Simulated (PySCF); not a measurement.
Several structures and their simulated spectra, in scrambled order.

A. 4-fluorobenzoyl chloride
B. `C=C[Si@@H](N)[SiH2]O`
C. SMILES COC(=C)[C@@H]1C=C(C)C1

Spectrum 1. ¹H NMR (300 MHz, computed): δ 5.94 (d, 1H), 4.31 (br s, 1H), 3.74 (br s, 1H), 3.67 (s, 3H), 3.15 (m, 1H), 2.77 (m, 1H), 2.13 (m, 1H), 1.91 (s, 3H). ¹³C{¹H} NMR (computed): δ 177.5 (C), 157.8 (C), 138.9 (CH), 79.2 (CH2), 55.9 (CH3), 45.5 (CH2), 45.0 (CH), 19.9 (CH3).

Spectrum 2. ¹H NMR (300 MHz, computed): δ 6.57 (m, 1H), 6.56 (m, 1H), 6.33 (m, 1H), 5.56 (m, 1H), 5.44 (m, 1H), 5.24 (m, 1H), -0.04 (br s, 1H), -0.16 (br s, 2H). ¹³C{¹H} NMR (computed): δ 142.4 (CH), 140.6 (CH2).

Spectrum 3. ¹H NMR (300 MHz, computed): δ 8.68 (m, 2H), 7.46 (m, 2H). ¹³C{¹H} NMR (computed): δ 178.1 (C), 175.2 (C), 142.4 (CH), 132.3 (C), 121.8 (CH).

Theory: shielding tensors at PBE0/pcSseg-1 (GIAO), GFN2-xTB geometry, in PySCF (no solvent, equivalent nuclei averaged, non-relativistic, a single conformation).

δ = σ(ref) − σ, references computed at the same level: ¹H and ¹³C against TMS. Splittings of carbon signals by F and P are missing where no couplings were computed. Where no couplings were computed, multiplicities follow the n + 1 count of equivalent neighbours, and m marks all less simple cases (inequivalent or close neighbours, rings, F or P nearby). Shifts are as computed. Against solution values, carbons near 30 ppm lie about +3 ppm off and those near 130 ppm about +5 ppm; carbons on Cl a further +6 ppm. Of 1211 compounds with measured shifts, 218 miss one by over three times the rms of a fit or turn the order of signals round; such compounds aren't used in these exercises. Carbons bonded to Cl come out too deshielded. OH and NH positions are gas-phase values without hydrogen bonding to other molecules.

**Question.** Match each spectrum to its structure.

**Answer.** 1–C, 2–B, 3–A.

- Spectrum 1 (C): 8 ¹³C signals; δC 177.5 is an alkene carbon bearing oxygen; δC 157.8 is a fully substituted alkene carbon.
- Spectrum 2 (B): 2 ¹³C signals; δC 142.4 is an alkene CH; δC 140.6 is a terminal =CH2 carbon.
- Spectrum 3 (A): 5 ¹³C signals; δC 178.1 is an aromatic carbon bearing fluorine; δH 8.68 is the hydrogen on an aromatic CH.

Timing: 3 timed runs behind this (PBE0/pcSseg-1 NMR shielding; inputs of 14 to 21 atoms) took 31 to 46 s of wall time each, on one thread of various Arm Neoverse processors. The hosts were shared, so the times are rough.
